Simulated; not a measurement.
Computed with B3LYP-D3(BJ)/def2-TZVP. No frequencies were computed at this level; a stability line speaks of the orbitals, not of the geometry.

Input:
```yaml
crystal:
  periodic: [false, false, false]
  atoms:
    - { symbol: C, position_ang: [0.489135, -0.74281, 0.320138] }
    - { symbol: C, position_ang: [1.001179, 0.466734, -0.143117] }
    - { symbol: Si, position_ang: [-0.686919, 0.997984, -0.800653] }
    - { symbol: C, position_ang: [-0.867287, -0.698763, 0.007133] }
    - { symbol: H, position_ang: [1.025086, -1.538114, 0.816501] }
    - { symbol: H, position_ang: [2.022771, 0.80156, -0.105962] }
    - { symbol: H, position_ang: [-1.379216, 2.174722, -0.279575] }
    - { symbol: H, position_ang: [-1.604749, -1.461312, 0.185535] }
basis:
  gaussian: { orbitals: def2-tzvp }
hamiltonian:
  xc: b3lyp
  dispersion: d3bj
relax:
  max_steps: 150
magnetization:
  spin_polarized: true
  initial_magnetization: 2
```

Output:

```
Functional definition: B3LYP
977 factors; their error is unknown
mean field evaluation 1: about -11038.7346 eV, gradient 4.9e1 eV
mean field evaluation 2: about -10994.0462 eV, gradient 9.5e1 eV
mean field evaluation 4: about -11051.5410 eV, gradient 7.4e0 eV
mean field evaluation 8: about -11051.8635 eV, gradient 2.6e-1 eV
mean field evaluation 16: about -11051.8777 eV, gradient 4.6e-3 eV
mean field -11051.87774500 eV, -406.1490158968 hartree, gradient 6.5e-5 eV, S^2 2.016081; 0 other end points of the search recorded, 0 dependent functions left out
reference -11051.87798932 eV, -406.1490248756 hartree; 19, 17 occupied and 135, 137 virtual orbitals, 977 factors
relax step   1: F+E_penalty+E_count = -11052.18921824 eV  Δ(F+E_penalty+E_count) = +0.000e0 eV  max|allowed force component| = 9.821e-1 eV/Å  Δτ_max = 0.0000 Å  (32 SCF iters, accepted)
these checks for a lower state are left out or cut short: starts, cluster_reference, orbital_swaps, neighbouring_geometries, increment
977 factors; their error is unknown
mean field -11051.93719523 eV, -406.1512006527 hartree, gradient 1.5e-5 eV, S^2 2.016727; 0 other end points of the search recorded, 0 dependent functions left out
reference -11051.93743864 eV, -406.1512095979 hartree; 19, 17 occupied and 135, 137 virtual orbitals, 977 factors
relax step   2: F+E_penalty+E_count = -11052.24396492 eV  Δ(F+E_penalty+E_count) = -5.475e-2 eV  max|allowed force component| = 3.459e-1 eV/Å  Δτ_max = 0.0360 Å  (36 SCF iters, accepted)
these checks for a lower state are left out or cut short: starts, cluster_reference, orbital_swaps, neighbouring_geometries, increment
977 factors; their error is unknown
mean field evaluation 32: about -11051.9423 eV, gradient 1.7e-5 eV
mean field -11051.94232263 eV, -406.1513890813 hartree, gradient 1.7e-5 eV, S^2 2.017302; 0 other end points of the search recorded, 0 dependent functions left out
reference -11051.94256627 eV, -406.1513980346 hartree; 19, 17 occupied and 135, 137 virtual orbitals, 977 factors
relax step   3: F+E_penalty+E_count = -11052.24746311 eV  Δ(F+E_penalty+E_count) = -3.498e-3 eV  max|allowed force component| = 2.425e-1 eV/Å  Δτ_max = 0.0441 Å  (36 SCF iters, accepted)
these checks for a lower state are left out or cut short: starts, cluster_reference, orbital_swaps, neighbouring_geometries, increment
977 factors; their error is unknown
mean field -11051.94497941 eV, -406.1514867158 hartree, gradient 1.2e-5 eV, S^2 2.017178; 0 other end points of the search recorded, 0 dependent functions left out
reference -11051.94522328 eV, -406.1514956780 hartree; 19, 17 occupied and 135, 137 virtual orbitals, 977 factors
relax step   4: F+E_penalty+E_count = -11052.25022567 eV  Δ(F+E_penalty+E_count) = -2.763e-3 eV  max|allowed force component| = 1.140e-1 eV/Å  Δτ_max = 0.0291 Å  (35 SCF iters, accepted)
these checks for a lower state are left out or cut short: starts, cluster_reference, orbital_swaps, neighbouring_geometries, increment
977 factors; their error is unknown
mean field -11051.94610931 eV, -406.1515282391 hartree, gradient 1.1e-5 eV, S^2 2.017192; 0 other end points of the search recorded, 0 dependent functions left out
reference -11051.94635287 eV, -406.1515371897 hartree; 19, 17 occupied and 135, 137 virtual orbitals, 977 factors
relax step   5: F+E_penalty+E_count = -11052.25142843 eV  Δ(F+E_penalty+E_count) = -1.203e-3 eV  max|allowed force component| = 1.229e-2 eV/Å  Δτ_max = 0.0167 Å  (37 SCF iters, accepted)
these checks for a lower state are left out or cut short: starts, cluster_reference, orbital_swaps, neighbouring_geometries, increment
977 factors; their error is unknown
mean field -11051.94608101 eV, -406.1515271990 hartree, gradient 9.9e-6 eV, S^2 2.017197; 0 other end points of the search recorded, 0 dependent functions left out
reference -11051.94632458 eV, -406.1515361501 hartree; 19, 17 occupied and 135, 137 virtual orbitals, 977 factors
relax step   6: F+E_penalty+E_count = -11052.25144809 eV  Δ(F+E_penalty+E_count) = -1.966e-5 eV  max|allowed force component| = 2.909e-3 eV/Å  Δτ_max = 0.0023 Å  (36 SCF iters, accepted)
977 factors; their error is unknown
mean field evaluation 64: about -11051.3305 eV, gradient 8.1e0 eV
mean field -11051.94608101 eV, -406.1515271990 hartree, gradient 9.5e-6 eV, S^2 2.017197; 1 other end points of the search recorded, 0 dependent functions left out
reference -11051.94632458 eV, -406.1515361501 hartree; 19, 17 occupied and 135, 137 virtual orbitals, 977 factors
Total energy: -11052.25169166 eV, -406.1627581833 hartree
Atom 0 at     0.469942    -0.714080     0.304609 Å, force    -0.000422     0.000675     0.000053 eV/Å
Atom 1 at     1.022083     0.484865    -0.170132 Å, force     0.000866    -0.001285     0.001055 eV/Å
Atom 2 at    -0.668666     0.965223    -0.827885 Å, force    -0.002015     0.002909    -0.002436 eV/Å
Atom 3 at    -0.895677    -0.711478    -0.016002 Å, force     0.000903    -0.001268     0.001054 eV/Å
Atom 4 at     1.002040    -1.497704     0.842778 Å, force    -0.000021    -0.000035    -0.000346 eV/Å
Atom 5 at     2.048962     0.807880    -0.103697 Å, force     0.001414     0.000629     0.000114 eV/Å
Atom 6 at    -1.357189     2.147130    -0.220968 Å, force     0.000421    -0.000650     0.000184 eV/Å
Atom 7 at    -1.621495    -1.481834     0.191296 Å, force    -0.001146    -0.000974     0.000323 eV/Å
Dipole moment:     0.080196    -0.118473     0.078252 e Å
```

Cost: about 40 core-seconds (a rough figure).
